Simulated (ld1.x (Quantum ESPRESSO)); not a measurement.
## PBE PAW dataset for Th (Z = 90), fully relativistic all-electron reference.

Th (Z = 90), PAW, made with ld1.x (Quantum ESPRESSO) 7.5 (PBE, fully relativistic). Core [Xe] 4f14 5d10, reference 5f0 6s2 6p6 6d2 7s2 7p0. Waves: 6s (bound): rcut 2.50, rcutus 2.80 bohr; 7s (bound): rcut 2.50, rcutus 2.80 bohr; 6p (bound): rcut 3.35, rcutus 3.75 bohr; 7p (bound, empty): rcut 3.35, rcutus 3.75 bohr; 6d (bound): rcut 2.45, rcutus 3.10 bohr; 6d channel at 3.8 Ry: rcut 2.45, rcutus 3.10 bohr; 5f (bound, empty): rcut 1.50, rcutus 2.05 bohr; 5f channel at 0.6 Ry: rcut 1.50, rcutus 2.05 bohr. Local part: all-electron potential smoothed inside 3.30 bohr (lloc = -1). Core correction: Bessel-smoothed model core inside 0.95 bohr. Augmentation charge: PSQ, inside the norm-conserving radii.

Open shells are filled in proportion to 2j + 1 (rel_dist='average').

(1) Does the generator finish with these settings?

Answers

(1) No. ld1.x (Quantum ESPRESSO) 7.5 stopped with "compute_chi: n is too large": near the origin the numerical χ = (ε − T − V_loc)φ did not join its small-r series within 0.05 bohr.

Time and hardware: the calculation behind this lasted 0.26 s of wall time on one thread (processor not recorded).
